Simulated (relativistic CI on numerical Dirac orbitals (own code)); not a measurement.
## Energy levels of Rf⁹⁴⁺

These numbers are calculated, not measured: Dirac-Coulomb-Breit CI, KLI orbitals optimised for each configuration, model QED, unscaled Slater integrals (own radial code, finite nucleus).

Configurations in the expansion (outside the closed core 1s2): 2s2.2p6, 2s2.2p5.3s, 2s2.2p5.3p, 2s2.2p5.3d, 2s.2p6.3s, 2s.2p6.3p, 2s2.2p5.4s, 2s.2p6.3d, 2s2.2p5.4p, 2s2.2p5.4d, 2s2.2p5.4f, 2s2.2p4.3s2, 2s2.2p4.3s.3p, 2s2.2p4.3s.3d, 2s2.2p4.3p2, 2s2.2p4.3p.3d. Levels of other configurations are missing.

```
No.  Configuration  Term  J   E (eV)    %  Landé g
  1        2s2.2p6    1S  0      0.0  100         
  2     2s2.2p5.3s   3P°  2  16116.3  100    1.435
  3     2s2.2p5.3s   1P°  1  16131.0   67    1.087
  4     2s2.2p5.3p    3D  2  16379.2   50    1.101
  5     2s2.2p5.3p    3P  1  16380.5   50    1.426
  6     2s2.2p5.3p    3D  3  18443.8  100    1.282
  7     2s2.2p5.3p    1P  1  18445.8   56    1.278
  8     2s2.2p5.3p    3P  2  18466.6   67    1.282
  9     2s2.2p5.3p    1S  0  18562.2   65         
 10     2s2.2p5.3d   3P°  0  18691.6  100         
 11     2s2.2p5.3d   3F°  3  18698.7   53    1.015
 12     2s2.2p5.3d   3P°  1  18704.6   58    1.051
 13     2s2.2p5.3d   3D°  2  18716.3   54    1.018
 14     2s2.2p5.3d   3F°  4  19106.0  100    1.205
 15     2s2.2p5.3d   1D°  2  19119.7   47    1.176
 16     2s2.2p5.3d   3D°  3  19134.3   71    1.198
 17     2s2.2p5.3d   1P°  1  19174.2   62    1.070
 18     2s2.2p5.3s   3P°  0  23438.7  100         
 19     2s2.2p5.3s   3P°  1  23440.8   67    1.254
 20     2s2.2p5.3p    3D  1  23684.0   74    0.587
 21     2s2.2p5.3p    3P  0  23781.9   65         
 22     2s2.2p5.4s   3P°  2  23973.1  100    1.440
 23     2s2.2p5.4s   1P°  1  23977.9   67    1.082
 24     2s2.2p5.4p    3D  2  24078.8   50    1.106
 25     2s2.2p5.4p    3P  1  24079.0   50    1.422
 26      2s.2p6.3s    3S  1  24285.3  100    1.920
 27      2s.2p6.3s    1S  0  24354.9   99         
 28      2s.2p6.3p   3P°  1  24548.4   67    1.255
 29      2s.2p6.3p   3P°  0  24553.0  100         
 30     2s2.2p5.4p    3D  3  24923.9  100    1.289
 31     2s2.2p5.4p    1P  1  24925.4   56    1.285
 32     2s2.2p5.4p    3P  2  24932.6   67    1.289
 33     2s2.2p5.4p    1S  0  24966.8   66         
 34     2s2.2p5.4d   3P°  0  25018.1  100         
 35     2s2.2p5.4d   3F°  3  25020.2   53    1.022
 36     2s2.2p5.4d   3P°  1  25022.6   57    1.052
 37     2s2.2p5.4d   3D°  2  25026.7   54    1.025
 38     2s2.2p5.4d   3F°  4  25196.5  100    1.213
 39     2s2.2p5.4d   1D°  2  25201.6   47    1.188
 40     2s2.2p5.4d   3D°  3  25207.1   71    1.206
 41     2s2.2p5.4d   1P°  1  25220.9   62    1.097
 42     2s2.2p5.4f    3G  4  25244.4   53    0.998
 43     2s2.2p5.4f    3D  1  25245.0  100    0.526
 44     2s2.2p5.4f    3F  2  25248.6   50    0.883
 45     2s2.2p5.4f    3F  3  25250.3   50    0.964
```

Energies count from the lowest computed level; ° marks odd parity.

The mean weight of the leading LS term, summed over parents, in these 45 levels is 72 %, and that of the leading jj configuration (from the same eigenvectors) 100 %, so jj coupling describes them better and the LS labels are nominal.

At this charge energies of transitions that change n are usually good to better than 1 %, and those within a shell (Δn = 0) to a few per cent.

LS names give the leading component of a level, which can be under half, so a name can repeat, a term be missing and a line seem to break the LS rules.

Run time: the run behind this needed 1.2 s (wall time) on one thread (processor not recorded).
